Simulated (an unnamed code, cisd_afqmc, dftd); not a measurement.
Species: SiHCl₃, charge 0, singlet. SiHCl3 (SMILES Cl[SiH](Cl)Cl).
B3LYP-D3(BJ)/def2-TZVP minimum from the unnamed code:
```
Si
H 1 1.4634
Cl 1 2.0409 2 109.41
Cl 1 2.0409 2 109.41 3 -120.00
Cl 1 2.0409 2 109.41 3 120.00
```

Wanted: enthalpy of formation at 298 K (by atomisation, with harmonic B3LYP-D3(BJ) thermal terms and the atoms' measured values of the G2/97 table; no spin-orbit terms), in kJ/mol. Radicals and triplets start from unrestricted determinants; spin-orbit coupling is neglected. Correlated methods leave the cores frozen. Rows without X2C or -DK are non-relativistic. The Monte Carlo rows (phaseless AFQMC, CISD trial, step 0.005/hartree) carry one-sigma bars that omit the constraint's bias. Outlying blocks are dropped, and bars are widened where a walk drifts. Over all cases where full CI ran beside it in this data, AFQMC minus full CI had a median of +0.1 mEh and passed +0.4 mEh in a tenth of the cases. CBS(X,Y): correlation extrapolated as X^-3, Hartree-Fock from the larger set (Q,5: extrapolated as (X+1)exp(-9√X)). A bracket is a step between two methods taken in the basis named. Functionals run without relativity, which enters their misses. 'core' is core correlation in cc-pwCVTZ (1s frozen past Ne), 'X2C' scalar relativity in cc-pVTZ-DK, both at CCSD(T). Where a partner has so few electrons that a lower coupled-cluster level is exact, that level stands in.

```csv
level,program,enthalpy of formation at 298 K (kJ/mol),difference against the last row
"HF/CBS(cc-pV(Q+d)Z,cc-pV(5+d)Z)",unnamed code,-120.1,394.2
CAM-B3LYP-D4/def2-TZVPD,unnamed code + dftd4,-470.0,44.3
"CCSD/CBS(cc-pV(Q+d)Z,cc-pV(5+d)Z)",unnamed code,-480.2,34.1
"CCSD(T)/CBS(cc-pV(T+d)Z,cc-pV(Q+d)Z) + core + X2C",unnamed code,-511.8,2.5
CCSDT(Q)/cc-pV(D+d)Z,unnamed code,-331.2,183.1
AFQMC/CISD/cc-pV(Q+d)Z,cisd_afqmc,-489.8 ± 1.2,24.5
"CCSD(T)/CBS(cc-pV(Q+d)Z,cc-pV(5+d)Z) + [AFQMC/CISD - CCSD(T)]/cc-pV(Q+d)Z + core + X2C",unnamed code + cisd_afqmc,-517.2 ± 1.2,-2.9
"CCSD(T)/CBS(cc-pV(Q+d)Z,cc-pV(5+d)Z) + [CCSDT(Q) - CCSD(T)]/cc-pV(D+d)Z + core + X2C",unnamed code,-514.3,0.0
```
